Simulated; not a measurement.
All-electron atom: the francium ion Fr62+ in [Ar] 3d7.

Method: non-relativistic Kohn-Sham, TPSS, spin-polarised, spherical densities, point nucleus; open shells are filled with parallel spins first (spin-orbit coupling, left out, can overturn this in heavy ions); meta-GGA in the generalised Kohn-Sham scheme; relativity is left out, which matters for an element this heavy; computed with a radial shooting solver on a logarithmic mesh with Libxc functionals.

Energy parts (eV):
| part | energy |
|---|---|
| total | -514006.92 |
| kinetic | 513969.44 |
| electron-nucleus | -1093445.22 |
| Hartree | 72080.02 |
| exchange-correlation | -6611.17 |

Orbitals (lengths in bohr, moments of r in powers of bohr):
orbital	occ.	eigenvalue (eV)	<1/r>
1s up	1	-93566.83	86.47
1s down	1	-93566.85	86.47
2s up	1	-19320.55	20.54
2s down	1	-19302.97	20.56
2p up	3	-18812.51	20.56
2p down	3	-18799.77	20.57
3s up	1	-7416.443	8.388
3s down	1	-7400.328	8.371
3p up	3	-7192.007	8.340
3p down	3	-7173.719	8.322
3d up	5	-6800.972	8.249
3d down	2	-6776.304	8.238

The highest occupied level is 3d down at -6776.3 eV. The spin density at the nucleus is -14.24 e/bohr^3 (1s -0.32, 2s -40.15, 3s 26.23). Summed over all electrons, <r^2> = 0.4659 bohr^2, which gives a Langevin (diamagnetic) susceptibility term of -0.369 x 10^-6 cm^3/mol. For comparison, the ionisation energy in NIST's Atomic Spectra Database is 6849 eV (theoretical). In exact Kohn-Sham theory the highest level is minus the ionisation energy, but local and semilocal functionals leave it too shallow, through self-interaction and a potential that decays too fast; potentials with the right tail come closer. Virial ratio -V/T = 2.00007. Spin moment in Bohr magnetons: 3. The electron density at the nucleus is 4.725e+05 e/bohr^3. The density falls to 0.001 e/bohr^3 at r = 0.54 bohr.

Timing: the run behind this needed 0.08 s of wall time on one thread (processor not recorded).
